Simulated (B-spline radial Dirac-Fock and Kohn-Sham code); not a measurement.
Method: relaxed Dirac-Fock hole states (ΔSCF) with Breit and QED corrections and a finite nucleus. Computed with a radial atomic solver. Correlation energy is missing from these numbers.

**Question.** Identify the element and charge state from the binding energies below (tabulated ground configuration; the least bound level is included).

```
level  binding energy (eV)
   L2              15210.5
   L3              14064.9
   M1               6452.5
```

**Answer.** Lu⁶⁰⁺: Z = 71 with 11 electrons, [Ne] 3s1.

**Question.** An atom or ion in its tabulated ground configuration has these computed binding energies (the last is its least bound level). Which is it?

```
level  binding energy (eV)
   1s              24514.1
   2s               3776.5
2p1/2               3497.3
3p3/2                696.1
3d5/2                496.2
4p1/2                200.1
   4d                138.9
```

**Answer.** Pd⁸⁺: Z = 46 with 38 electrons, [Kr] 4d2. The hydrogen-like estimate √(E/Ry) = 42.4 for the K level lies 3.6 below Z (screening lowers it, relativity raises it); the outermost level, at 138.9 eV, fixes the charge.

**Question.** Identify the element and charge state from the binding energies below (tabulated ground configuration; the least bound level is included).

| level | binding energy (eV) |
| --- | --- |
| 1s | 98737.1 |
| 2p3/2 | 14955.5 |
| 3d5/2 | 3225.3 |
| 4f5/2 | 559.3 |
| 4f7/2 | 552.4 |
| 5s | 521.6 |
| 5d | 338.0 |

**Answer.** Rn¹⁶⁺: Z = 86 with 70 electrons, [Xe] 4f14 5d2. The hydrogen-like estimate √(E/Ry) = 85.2 for the K level lies 0.8 below Z (screening lowers it, relativity raises it); the outermost level, at 338.0 eV, fixes the charge.
